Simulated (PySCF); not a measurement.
Estimate the missing entries of this data sheet.

Species: (HZn-mu-SMe)2, C₂H₈S₂Zn₂ (singlet state).
Z-matrix (Å and degrees, PBE0-D3(BJ)/def2-SVP geometry), rows numbered from 1:
```
Zn
H   1  1.5545
S   1  2.3722  2  135.19
C   3  1.8207  1  107.80  2   -29.58
Zn  3  2.3730  1   79.12  2  -134.93
H   5  1.5550  3  135.84  1   135.24
S   1  2.3651  2  136.31  3  -168.39
C   7  1.8202  1  109.30  2    28.28
H   4  1.0974  3  112.15  1   -38.73
H   4  1.0982  3  108.72  1  -159.49
H   4  1.0979  3  108.64  1    82.05
H   8  1.0981  7  108.66  1   -77.14
H   8  1.0973  7  112.13  1    43.75
H   8  1.0982  7  108.57  1   164.48
```

```tsv
property	level	value
rotational constants A, B, C	PBE0-D3(BJ)/def2-SVP	1.425, 0.998, 0.653 GHz
dipole moment	B3LYP/def2-SVPD	?
HOMO energy	B3LYP/def2-SVPD	-6.94 eV
LUMO energy	B3LYP/def2-SVPD	?
lowest singlet excitation	TDDFT B3LYP/def2-SVPD	4.60 eV (269 nm, f = 0.009)
strongest line among the 15 lowest singlet transitions	TDDFT B3LYP/def2-SVPD	S10 at 6.14 eV (202 nm, f = 0.135)
lowest triplet excitation (Tamm–Dancoff)	TDA B3LYP/def2-SVPD	?
static isotropic polarisability	B3LYP/def2-SVPD	123.0 au
vertical ionisation energy	ΔSCF B3LYP/def2-SVPD	?
electronic spatial extent ⟨r²⟩ about the centre of nuclear charge	B3LYP/def2-SVPD	?
13C chemical shifts (computed TMS as zero) by class	GIAO B3LYP/pcSseg-1 (pcSseg-2 on Zn)	?
1H chemical shifts (computed TMS as zero) by class	GIAO B3LYP/pcSseg-1 (pcSseg-2 on Zn)	?
```

Gas-phase values; electronic properties from PySCF, density fitting. Isolated species at its PBE0-D3(BJ)/def2-SVP geometry, gas phase.

Question: What are the 1H chemical shifts (computed TMS as zero) by class?

Answer: 4.87 (H2/H6), 2.23 (H9/H10/H11/H12/H13/H14) ppm.

Question: What are the 13C chemical shifts (computed TMS as zero) by class?

Answer: 14.2 (C4/C8) ppm.

Question: What is the LUMO energy?

Answer: -1.47 eV.

Question: The vertical ionisation energy?

Answer: 8.81 eV.

Question: What is the electronic spatial extent ⟨r²⟩ about the centre of nuclear charge?

Answer: 1756 bohr².

Question: Give the dipole moment.

Answer: 0.71 D.

Question: Give the lowest triplet excitation (Tamm–Dancoff).

Answer: 4.24 eV.

In wavenumbers S1 is 37100 cm⁻¹ (1 eV = 8065.54 cm⁻¹). The principal polarisabilities are 96.8, 124.5 and 147.8 au; their mean is the isotropic value. The vertical singlet–triplet gap S1 − T1 is 0.36 eV (TDDFT singlet less Tamm–Dancoff triplet; S1: HOMO→LUMO, weight 0.98; T1: HOMO→LUMO, weight 0.98). No computed singlet falls in the visible range (750 to 380 nm, 1.65 to 3.26 eV); S1 lies 1.34 eV above its blue end. The largest Löwdin shares of the LUMO are 0.24 on Zn5, 0.24 on Zn1, 0.15 on S7 and 0.15 on S3.

Wall-clock times with 14 atoms in the input: B3LYP/pcSseg-1 Zn:pcSseg-2 NMR shielding, 52 s; PBE0-D3(BJ)/def2-SVP geometry optimisation, 3.6 min; TDDFT B3LYP/def2-SVPD, 4.4 min. They ran on one thread of Arm Neoverse V2. Each time covers all that its run computed. The hosts were shared, so the times are rough.
